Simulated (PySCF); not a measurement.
**Assignment exercise: C7H12O**

Geometry:
| atom | x (Å) | y (Å) | z (Å) |
| --- | --- | --- | --- |
| C1 | 1.942 | -1.060 | -0.389 |
| C2 | 1.039 | -0.137 | 0.428 |
| C3 | 1.762 | 1.138 | 0.759 |
| O4 | 1.848 | 1.629 | 1.849 |
| C5 | -0.221 | 0.233 | -0.361 |
| C6 | -1.249 | -0.894 | -0.578 |
| C7 | -2.361 | 0.043 | -0.081 |
| C8 | -1.293 | 1.043 | 0.389 |
| H9 | 1.400 | -1.962 | -0.664 |
| H10 | 2.819 | -1.346 | 0.187 |
| H11 | 2.271 | -0.564 | -1.299 |
| H12 | 0.746 | -0.628 | 1.361 |
| H13 | 2.215 | 1.628 | -0.126 |
| H14 | 0.069 | 0.707 | -1.301 |
| H15 | -1.087 | -1.742 | 0.085 |
| H16 | -1.349 | -1.256 | -1.598 |
| H17 | -2.981 | 0.431 | -0.887 |
| H18 | -3.007 | -0.360 | 0.695 |
| H19 | -1.144 | 1.035 | 1.466 |
| H20 | -1.424 | 2.073 | 0.063 |

In vacuum, non-relativistic, one averaged value for each set of equivalent atoms, a single conformation. Coordinates at the GFN2-xTB level; shieldings: GIAO PBE0/pcSseg-1; PySCF 2.14.0 with density-fitted response routines.

δ = σ(ref) − σ, references computed at the same level: 13C and 1H against TMS.

**Question.** Assign these signals to the numbered atoms. 13C{1H} NMR (computed): δ 209.2, 60.1, 35.1, 27.1, 25.6, 16.7, 13.1.

**Answer.** 
| δ (ppm) | atoms | environment | reason |
| --- | --- | --- | --- |
| 209.2 | C3 | aldehyde carbonyl carbon | the double bond to the heteroatom, with no lone-pair donor beside it, deshields it most |
| 60.1 | C2 | sp3 CH α to a carbonyl | – |
| 35.1 | C5 | sp3 CH in a ring | saturated and bonded to C and H only |
| 27.1 | C6 | sp3 CH2 in a ring | aliphatic region, no heteroatom directly attached |
| 25.6 | C8 | sp3 CH2 in a ring | – |
| 16.7 | C7 | sp3 CH2 in a ring | – |
| 13.1 | C1 | methyl carbon | a saturated carbon with 1 carbon neighbour and no heteroatom attached |

C6 and C8 lie closer than the usual error of such a calculation, so a measured spectrum could show them in the other order.

**Question.** Assign these signals to the numbered atoms. 1H NMR (500 MHz, computed): δ 9.54 (d, 1H), 2.27 (m, 1H), 2.22 (m, 1H), 2.04 (m, 1H), 1.92 (m, 1H), 1.90 (m, 1H), 1.89 (m, 1H), 1.86 (m, 1H), 1.81 (m, 1H), 1.01 (d, 3H).

**Answer.** 
```tsv
δ (ppm)	atoms	environment	reason
9.54	H13	hydrogen on an aldehyde carbonyl carbon	the C=O anisotropy and electron withdrawal place aldehyde protons far downfield
2.27	H16	hydrogen on an sp3 CH2 in a ring	–
2.22	H14	hydrogen on an sp3 CH in a ring	–
2.04	H17	hydrogen on an sp3 CH2 in a ring	–
1.92	H20	hydrogen on an sp3 CH2 in a ring	far from electronegative atoms and π systems
1.90	H19	hydrogen on an sp3 CH2 in a ring	–
1.89	H18	hydrogen on an sp3 CH2 in a ring	–
1.86	H12	hydrogen on an sp3 CH α to a carbonyl	α to C=O
1.81	H15	hydrogen on an sp3 CH2 in a ring	far from electronegative atoms and π systems
1.01	H9/H10/H11	hydrogen on a methyl carbon	–
```

H16 and H14; H17 and H20; H20 and H19; H19 and H18; H18 and H12; H12 and H15 lie closer than the usual error of such a calculation, so a measured spectrum could show them in the other order.

Shifts are as computed. Against solution values, carbons near 30 ppm lie about +3 ppm off and those near 130 ppm about +5 ppm. Of 1211 compounds with measured shifts, 218 miss one by over three times the rms of a fit or turn the order of signals round; such compounds aren't used in these exercises. No couplings were computed; multiplicities are counted from neighbouring protons, with m where these are inequivalent, close in shift, in a saturated or five-membered ring or joined by F or P, and br s for small geminal =CH2 splittings.

Cost: the PBE0/pcSseg-1 NMR shielding run behind this (20 atoms in its input) took 30 s on one thread (processor not recorded).
